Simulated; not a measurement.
Reactions of CH$_{6}$FNSSi (`N[SiH2]C(F)S`).

Calculated with an electronic-structure code (gas phase, PBE0-D4/def2-TZVP geometries, no zero-point term in ΔE). CCSD(T)/CBS is the MP2 limit (def2-TZVPP, def2-QZVPP) plus CCSD(T) − MP2 in def2-TZVPP, frozen cores. This one scheme is used for every species. For Br outer-core shells are correlated without core-valence functions, which leaves a few kJ/mol of doubt a bond. Scalar relativity is left out up to krypton. Each species was taken in one conformer, which may not be the lowest.

Task: Order these by ΔE at CCSD(T)/CBS, lowest first. (Estimate.)
A. `N[SiH2]C(F)S` + H₂ → `N[SiH2]CS` + H–F
B. `N[SiH2]C(F)S` + `[Br][AlH][Br]` → `FC([SiH3])S` + `[NH2][Al]([Br])[Br]`
C. `N[SiH2]C(F)S` → `NC(F)([SiH3])S`
D. `N[SiH2]C(F)S` → `FCS` + `N[SiH]`
E. `N[SiH2]C(F)S` + H₂O → `N[SiH2]C(O)F` + H₂S
F. `N[SiH2]C(F)S` + `C[SiH2]OP` → `N[SiH2]OP` + `C[SiH2]C(F)S`
G. `N[SiH2]C(F)S` + NH₃ → `NC(F)S` + `N[SiH3]`
H. `N[SiH2]C(F)S` + H–F → `F[SiH2]C(F)S` + NH₃

Result: A (-114.3 kJ/mol), H (-74.8 kJ/mol), B (-41.1 kJ/mol), F (-11.0 kJ/mol), E (+18.5 kJ/mol), G (+44.8 kJ/mol), C (+97.4 kJ/mol), D (+150.4 kJ/mol).

Largest T1 diagnostic: 0.015, for `N[SiH]`.

Wall times of runs on species here (2 to 12 atoms): PBE0-D4/def2-TZVPP single point (20 runs), 0.05 to 13 s each; PBE0-D4/def2-TZVP vibrational analysis (17 runs), 0.15 s to 3.7 min each. They ran on 2 to 4 threads of various AMD EPYC, Arm Neoverse and Intel Xeon processors (where recorded). Some hosts were shared with other jobs. The program was a development build.
